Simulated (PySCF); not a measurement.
Property card for `C(=C)[CH2][AlH3-]`

C3H8Al (charge -1).
Z-matrix (Å and degrees, PBE0-D3(BJ)/def2-SVP geometry), rows numbered from 1:
```
C 
C   1  1.3464
C   2  1.4675  1  128.59
Al  3  2.0656  2  112.66  1  -104.61
H   1  1.0962  2  121.38  3    -2.66
H   1  1.0945  2  121.51  3   174.79
H   2  1.1014  1  116.50  3  -176.21
H   3  1.1044  2  112.07  1    17.30
H   3  1.1051  2  111.24  1   139.11
H   4  1.6483  3  106.94  2  -169.43
H   4  1.6454  3  108.37  2   -50.72
H   4  1.6409  3  109.58  2    70.70
```

**PBE0-D3(BJ)/def2-SVP geometry optimisation, gas phase (PySCF)**

```
Point group                  : C1
Rotational constants A, B, C : 14.481, 2.569, 2.445 GHz
```

From B3LYP/pcSseg-2 ground state and GIAO shieldings, non-relativistic (PySCF):

```
HOMO energy                                                 : -1.70 eV
LUMO energy                                                 : 4.02 eV
HOMO–LUMO gap                                               : 5.72 eV
13C chemical shifts (computed TMS as zero) by class         : 166.6 (C2), 94.3 (C1), 31.2 (C3) ppm
1H chemical shifts (computed TMS as zero) by class          : 6.59 (H7), 4.12 (H5), 3.82 (H6), 3.50 (H10/H11/H12), 1.13 (H8/H9) ppm
Isotropic shieldings of nuclei other than C and H, by class : 442 (Al4) ppm
```

Monoisotopic mass of the ion (most abundant isotopes, electron mass counted): 71.0447 u.

With B = h/(8π²I), that is 505.379 GHz u Å² over I, the principal moments of inertia are 34.9, 196.7 and 206.7 u Å² (most abundant isotopes). The rotational constants make it an asymmetric top with κ = (2B − A − C)/(A − C) = -0.98, nearer the prolate limit (−1).

One conformer (not necessarily the lowest) at the PBE0-D3(BJ)/def2-SVP geometry, without solvent or vibrations. NMR classes are plain means over equivalent atoms (diastereotopic ones count apart unless rotation or inversion swaps them), as if these changed places fast; in this geometry the members of some classes differ. No diffuse functions stand in pcSseg-2, which bears on an anion's orbital energies.

For the NMR shielding job (B3LYP/pcSseg-2), time: 22 s. Hardware: one thread, Arm Neoverse V2, shared host.
